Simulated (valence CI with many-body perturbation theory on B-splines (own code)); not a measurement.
Md⁶⁷⁺: electric-dipole lines

Method: configuration interaction combined with many-body perturbation theory (CI+MBPT): six valence electrons over a frozen Dirac-Fock core [Ar] 3d10, a basis of 9 s, 9 p, 8 d, 6 f, 3 g, 1 h functions for each j, with the one-electron correlation potential Σ1 (screened to all orders), the two-electron term Σ2, the three-electron term Σ3, Breit, model QED; selected single and double excitations, second order for the rest, scaled by the run's own slope (own B-spline code, finite nucleus).

The last digits are not significant, and no measured levels were compared; by estimate large intervals hold to a few tenths of a per cent, small ones and those within an open d or f shell to about a per cent. Among the levels kept, up to 680 cm⁻¹ of a level comes from second order outside the variational space, and about a tenth of that is noise between levels of different J, which matters for small intervals.

Lines 101 to 150 of 181 in falling wavelength, among levels below 6465.7 × 10³ cm⁻¹, chosen from the strongest by gf and those to the six lowest levels. Wavelengths and rates use the calculated energies. Electric multipoles are in the length gauge with retardation, E1 and E2 with the static RPA response of the core. Weak lines are less certain than strong ones. Lines between different terms over intervals too small for the method are left out, as are lines whose strength nearly cancels. The highest levels of a list are the least certain.

Levels are named by their leading jj configuration (3d3/2^4 stands for four electrons in 3d with j = 3/2), which in mixed levels can hold well under half, so a name can repeat and another be missing. Letters in brackets count levels of one name in rising energy.

| λ vac (nm) | Upper | Lower | A (s⁻¹) | S (a.u.) |
| --- | --- | --- | --- | --- |
| 4.630 | (4s^2 4p1/2^2 4p3/2 4f5/2) J=2 | (4s^2 4p1/2^2 4p3/2 4d5/2) J=1 | 4.96e+09 | 1.22e-03 |
| 4.627 | (4s^2 4p1/2^2 4d3/2 4d5/2) J=1 | (4s^2 4p1/2^2 4p3/2 4d5/2) J=2 | 4.58e+10 | 6.71e-03 |
| 4.627 | (4s^2 4p1/2 4p3/2^2 4d3/2) J=2 [b] | (4s^2 4p1/2 4p3/2^3) J=1 | 3.67e+09 | 8.97e-04 |
| 4.624 | (4s^2 4p1/2^2 4d3/2^2) J=0 | (4s^2 4p1/2^2 4p3/2 4d3/2) J=1 | 1.41e+11 | 6.89e-03 |
| 4.611 | (4s^2 4p1/2^2 4p3/2 4f5/2) J=3 | (4s^2 4p1/2^2 4p3/2 4d5/2) J=3 | 1.67e+10 | 5.67e-03 |
| 4.595 | (4s^2 4p1/2 4p3/2^2 4d3/2) J=1 [b] | (4s^2 4p1/2^2 4d3/2^2) J=0 | 6.47e+06 | 9.29e-07 |
| 4.586 | (4s^2 4p1/2^2 4p3/2 4f5/2) J=1 | (4s^2 4p1/2^2 4p3/2 4d5/2) J=1 | 1.10e+10 | 1.57e-03 |
| 4.523 | (4s^2 4p1/2^2 4p3/2 4f5/2) J=2 | (4s^2 4p1/2^2 4p3/2 4d5/2) J=3 | 1.35e+10 | 3.08e-03 |
| 4.520 | (4s^2 4p1/2 4p3/2^2 4d3/2) J=3 [b] | (4s^2 4p1/2 4p3/2^3) J=2 | 4.77e+09 | 1.52e-03 |
| 4.474 | (4s^2 4p1/2 4p3/2^2 4d3/2) J=2 [c] | (4s^2 4p1/2 4p3/2^3) J=2 | 1.03e+09 | 2.27e-04 |
| 4.445 | (4s^2 4p1/2 4p3/2^2 4d3/2) J=3 [b] | (4s^2 4p1/2^2 4d3/2^2) J=2 | 1.48e+07 | 4.50e-06 |
| 4.428 | (4s^2 4p1/2 4p3/2^2 4d3/2) J=1 [b] | (4s^2 4p1/2 4p3/2^3) J=2 | 1.73e+10 | 2.22e-03 |
| 4.395 | (4s^2 4p1/2^2 4p3/2 4f5/2) J=4 | (4s^2 4p1/2^2 4p3/2 4d5/2) J=3 | 1.40e+09 | 5.27e-04 |
| 4.375 | (4s^2 4p1/2 4p3/2^2 4d3/2) J=2 [c] | (4s^2 4p1/2 4p3/2^3) J=1 | 4.42e+09 | 9.13e-04 |
| 4.363 | (4s^2 4p1/2^2 4p3/2 4f5/2) J=3 | (4s^2 4p1/2^2 4p3/2 4d5/2) J=2 | 1.01e+09 | 2.90e-04 |
| 4.356 | (4s^2 4p1/2 4p3/2^2 4d3/2) J=1 [b] | (4s^2 4p1/2^2 4d3/2^2) J=2 | 7.03e+07 | 8.61e-06 |
| 4.331 | (4s^2 4p1/2 4p3/2^2 4d3/2) J=1 [b] | (4s^2 4p1/2 4p3/2^3) J=1 | 9.94e+09 | 1.20e-03 |
| 4.283 | (4s^2 4p1/2^2 4p3/2 4f5/2) J=2 | (4s^2 4p1/2^2 4p3/2 4d5/2) J=2 | 1.05e+10 | 2.03e-03 |
| 4.253 | (4s^2 4p1/2^2 4p3/2 4f5/2) J=3 | (4s^2 4p1/2^2 4p3/2 4d5/2) J=4 | 1.09e+08 | 2.90e-05 |
| 4.246 | (4s^2 4p1/2^2 4p3/2 4f5/2) J=1 | (4s^2 4p1/2^2 4p3/2 4d5/2) J=2 | 8.24e+09 | 9.33e-04 |
| 4.068 | (4s^2 4p1/2^2 4p3/2 4f5/2) J=4 | (4s^2 4p1/2^2 4p3/2 4d5/2) J=4 | 5.68e+09 | 1.70e-03 |
| 4.067 | (4s^2 4p1/2^2 4p3/2 4f7/2) J=3 | (4s^2 4p1/2^2 4p3/2 4d5/2) J=3 | 8.14e+10 | 1.89e-02 |
| 4.047 | (4s^2 4p1/2^2 4p3/2 4f7/2) J=4 | (4s^2 4p1/2^2 4p3/2 4d5/2) J=3 | 1.75e+11 | 5.16e-02 |
| 3.996 | (4s^2 4p1/2^2 4p3/2 4f7/2) J=2 | (4s^2 4p1/2^2 4p3/2 4d5/2) J=1 | 2.85e+11 | 4.49e-02 |
| 3.915 | (4s^2 4p1/2^2 4p3/2 4f7/2) J=2 | (4s^2 4p1/2^2 4p3/2 4d5/2) J=3 | 6.83e+06 | 1.01e-06 |
| 3.872 | (4s^2 4p1/2^2 4p3/2 4f7/2) J=3 | (4s^2 4p1/2^2 4p3/2 4d5/2) J=2 | 4.65e+11 | 9.33e-02 |
| 3.789 | (4s^2 4p1/2^2 4p3/2 4f7/2) J=5 | (4s^2 4p1/2^2 4p3/2 4d5/2) J=4 | 6.26e+11 | 1.85e-01 |
| 3.785 | (4s^2 4p1/2^2 4p3/2 4f7/2) J=3 | (4s^2 4p1/2^2 4p3/2 4d5/2) J=4 | 3.58e+09 | 6.71e-04 |
| 3.769 | (4s^2 4p1/2^2 4p3/2 4f7/2) J=4 | (4s^2 4p1/2^2 4p3/2 4d5/2) J=4 | 1.62e+11 | 3.86e-02 |
| 3.735 | (4s^2 4p1/2^2 4p3/2 4f7/2) J=2 | (4s^2 4p1/2^2 4p3/2 4d5/2) J=2 | 2.65e+11 | 3.41e-02 |
| 3.450 | (4s^2 4p1/2^2 4d5/2^2) J=2 | (4s^2 4p1/2^2 4p3/2 4d5/2) J=1 | 8.25e+11 | 8.36e-02 |
| 3.437 | (4s^2 4p1/2^2 4d3/2 4d5/2) J=3 | (4s^2 4p1/2^2 4p3/2 4d3/2) J=3 | 2.57e+11 | 3.61e-02 |
| 3.418 | (4s^2 4p1/2^2 4d5/2^2) J=4 | (4s^2 4p1/2^2 4p3/2 4d5/2) J=3 | 2.19e+12 | 3.89e-01 |
| 3.405 | (4s^2 4p1/2^2 4d3/2 4d5/2) J=4 | (4s^2 4p1/2^2 4p3/2 4d3/2) J=3 | 3.11e+11 | 5.46e-02 |
| 3.399 | (4s^2 4p1/2^2 4p3/2 4d5/2) J=2 | (4s^2 4p1/2^2 4p3/2^2) J=2 | 7.48e+11 | 7.25e-02 |
| 3.390 | (4s^2 4p1/2^2 4d5/2^2) J=2 | (4s^2 4p1/2^2 4p3/2 4d5/2) J=3 | 2.92e+11 | 2.81e-02 |
| 3.375 | (4s^2 4p1/2^2 4d3/2 4d5/2) J=2 | (4s^2 4p1/2^2 4p3/2 4d3/2) J=3 | 2.61e+10 | 2.48e-03 |
| 3.375 | (4s^2 4p1/2^2 4d3/2 4d5/2) J=3 | (4s^2 4p1/2^2 4p3/2 4d3/2) J=2 | 4.97e+11 | 6.61e-02 |
| 3.372 | (4s^2 4p1/2^2 4d3/2 4d5/2) J=2 | (4s^2 4p1/2^2 4p3/2 4d3/2) J=1 | 4.32e+11 | 4.09e-02 |
| 3.333 | (4s^2 4p1/2^2 4d3/2 4d5/2) J=1 | (4s^2 4p1/2^2 4p3/2 4d3/2) J=1 | 5.59e+11 | 3.06e-02 |
| 3.331 | (4s^2 4p1/2^2 4d5/2^2) J=0 | (4s^2 4p1/2^2 4p3/2 4d5/2) J=1 | 2.46e+12 | 4.49e-02 |
| 3.328 | (4s^2 4p1/2^2 4p3/2 4d5/2) J=1 | (4s^2 4p1/2^2 4p3/2^2) J=0 | 1.21e+12 | 6.60e-02 |
| 3.320 | (4s^2 4p1/2^2 4d3/2 4d5/2) J=1 | (4s^2 4p1/2^2 4p3/2 4d3/2) J=0 | 5.95e+11 | 3.22e-02 |
| 3.316 | (4s^2 4p1/2^2 4d3/2 4d5/2) J=2 | (4s^2 4p1/2^2 4p3/2 4d3/2) J=2 | 5.63e+11 | 5.06e-02 |
| 3.278 | (4s^2 4p1/2^2 4d3/2 4d5/2) J=1 | (4s^2 4p1/2^2 4p3/2 4d3/2) J=2 | 7.44e+10 | 3.88e-03 |
| 3.262 | (4s^2 4p1/2^2 4p3/2 4d5/2) J=3 | (4s^2 4p1/2^2 4p3/2^2) J=2 | 2.16e+12 | 2.59e-01 |
| 3.254 | (4s^2 4p1/2^2 4d5/2^2) J=2 | (4s^2 4p1/2^2 4p3/2 4d5/2) J=2 | 1.36e+12 | 1.15e-01 |
| 3.217 | (4s^2 4p1/2^2 4d5/2^2) J=4 | (4s^2 4p1/2^2 4p3/2 4d5/2) J=4 | 4.94e+11 | 7.31e-02 |
| 3.209 | (4s^2 4p1/2^2 4p3/2 4d5/2) J=1 | (4s^2 4p1/2^2 4p3/2^2) J=2 | 1.49e+11 | 7.27e-03 |
| 3.196 | (4s^2 4p1/2^2 4p3/2 4f5/2) J=3 | (4s^2 4p1/2^2 4p3/2 4d3/2) J=3 | 6.68e+10 | 7.53e-03 |

The calculation behind this took 13 min of wall time on one thread of Intel Xeon at 2.3 GHz. The host was shared with other jobs, which can slow a run.
